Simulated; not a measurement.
The gradient vanishes at this geometry of CHF (point group Cs).

```xyz
3

F      1.0265    -0.1674     0.0034
C     -0.1177     0.4783     0.0111
H     -0.9087    -0.3109    -0.0145
```
Charge 0, spin multiplicity 1.

Problem. Minimum or saddle, according to r2SCAN/def2-TZVP, unrestricted as run?

Solution. Minimum. Vibrational wavenumbers (cm⁻¹): 1212, 1278, 2816. No other multiplicity that converged ends lower. With <S²> = 0.48, this M_S = 0 solution mixes singlet and triplet and is not a pure singlet.
